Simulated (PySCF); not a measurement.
**A small calculation by hand: oscillator strength and radiative lifetime**

Ga2(mu-F)2(H)4 (F₂Ga₂H₄), SMILES [F][GaH2].[F][GaH2] (of the two monomers; the molecule is their bridged dimer), neutral, multiplicity 1.

Coordinates come from a B3LYP-D3(BJ)/def2-SVP optimisation. The isomer is the one that the SMILES or the coordinates give; other isomers of the formula were not compared.

TDDFT-B3LYP/def2-SVPD in PySCF puts the first singlet state with f over 0.02 at 7.99 eV (vertical), with the transition dipole (-1.351, 0.000, 0.000) in atomic units.

Question: Find the oscillator strength, the wavelength and the radiative lifetime that this transition would have in vacuum if emission retraced absorption.

Answer: 
|μ|² = 1.8252 au, so |μ| = 3.43 D. ΔE = 7.99/27.211 = 0.2936 hartree. f = (2/3) ΔE |μ|² = 0.357 (the program prints 0.357).
λ = 1239.84/7.99 = 155 nm; ν = 64444 cm⁻¹.
Einstein's coefficient A = 0.6670 ν² f s⁻¹ (ν in cm⁻¹) = 9.9e8 s⁻¹, so τ = 1/A = 1.0 ns. This state is S7; the lower singlets have f = 0.000, 0.000, 0.001, 0.000, 0.000, 0.000. The figure is the radiative limit of this one transition; relaxation, internal conversion, crossing to triplets and a medium change what is measured.
